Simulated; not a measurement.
Species: SeCl (charge +1, singlet). SMILES: Cl[Se+]
Geometry from a B3LYP-D3(BJ)/def2-TZVP optimisation:
```xyz
2

Se     0.0000     0.0000    -0.6808
Cl     0.0000     0.0000     1.3615
```
Charge +1, spin multiplicity 1. This closed-shell singlet is an excited state: like O2 and SO, SeCl+ has two π* electrons and a triplet ground state. All values below are for the singlet.

Quantity: vertical electron affinity (to the doublet state of charge +0; a negative value means that the extra electron is unbound and the number depends on the basis; each state is the SCF solution reached for its spin; for the singlet the Hartree-Fock reference is unstable and T1 is 0.028), in eV. Conventions: valence correlation only, UHF/UKS for unpaired electrons, spin-orbit terms neglected. The frozen core is the preceding noble-gas configuration, with the filled d and f shells of earlier blocks. No relativistic terms. Anions need diffuse functions: plain sets have none, and the def2-D sets add few, on some elements no p functions. CBS(X,Y): correlation extrapolated as X^-3; Hartree-Fock from the larger set.

CCSD(T)/CBS(def2-TZVPPD,def2-QZVPPD) gives 10.28 eV.

Task: Another calculation gave 10.44 eV. Which level was it?
A. wB97X/def2-TZVPD
B. wB97M-V/def2-TZVPD
C. PBE/def2-TZVPD

Result: A, wB97X/def2-TZVPD. The others give 10.18 (PBE), 10.33 (wB97M-V) eV.
